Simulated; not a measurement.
Species: U LXIV. Configuration: [Ar] 3d10 4s1.

Method: scalar-relativistic Kohn-Sham, exchange-only LDA, spin-polarised, spherical densities, point nucleus; open shells are filled with parallel spins first (spin-orbit coupling, left out, can overturn this in heavy ions); computed with a radial shooting solver on a logarithmic mesh with Libxc functionals.

Energy parts (eV):
total: -666336.06
kinetic: 799159.15
electron-nucleus: -1559056.95
Hartree: 101726.69
exchange: -8164.95

Orbitals (lengths in bohr, moments of r in powers of bohr; r(max) is where P^2 peaks):
orbital  occ.  eigenvalue (eV)      <r>    r(max)
1s up       1        -120008.6  0.01364  0.008118
1s down     1        -120006.4  0.01364  0.008118
2s up       1        -25595.71  0.05717   0.04823
2s down     1        -25594.39  0.05717   0.04823
2p up       3        -21926.37  0.05325   0.04120
2p down     3        -21925.13  0.05325   0.04120
3s up       1        -9165.301   0.1451    0.1353
3s down     1        -9163.198   0.1450    0.1353
3p up       3        -8133.858   0.1482    0.1375
3p down     3        -8131.531   0.1482    0.1375
3d up       5        -7287.126   0.1339    0.1117
3d down     5        -7285.110   0.1338    0.1117
4s up       1        -4585.658   0.2842    0.2828
4s down     0        -4570.798   0.2838    0.2824

The highest occupied level is 4s up at -4585.7 eV. Summed over all electrons, <r^2> = 0.5288 bohr^2, which gives a Langevin (diamagnetic) susceptibility term of -0.419 x 10^-6 cm^3/mol.

Time and hardware: the calculation behind this needed 0.24 s (wall time) on one thread (processor not recorded).
